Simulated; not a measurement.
Basis-set extrapolation for C$_{2}$H$_{4}$O$_{2}$Si (`O=C1OC1[SiH3]`) (PBE0-D4/def2-TZVP geometry, frozen core). Multiplicity 1, RHF reference.

```tsv
	def2-TZVPP	def2-QZVPP
HF	-516.768274	-516.787265
MP2 correlation	-0.899028	-0.965014
CCSD(T) correlation	-0.963138	not run
```

Energies in hartree. Use E(X) = E(∞) + A·exp(−7.88·√X) for Hartree–Fock and E(X) = E(∞) + B·X^(−2.97) for correlation, with X = 3 and 4, and add CCSD(T) minus MP2 of the smaller set to the MP2 limit.

Q: What is the CCSD(T) energy at the basis-set limit?

A: HF limit: -516.787265 + (-0.018991) × 0.13774 = -516.78988. MP2 limit: -0.965014 + (-0.065986) × 0.74074 = -1.01389. Higher-order term: -0.963138 − (-0.899028) = -0.06411. Total: -517.86788 hartree, 358.3 kJ/mol below CCSD(T)/def2-TZVPP.

Wall-clock times of runs on this molecule (9 atoms): PBE0-D4/def2-TZVPP single point, 4.1 s; PBE0-D4/def2-TZVP vibrational analysis, 3 min. They ran on 2 threads of Arm Neoverse V1. The hosts were shared with other jobs. The program was a development build.
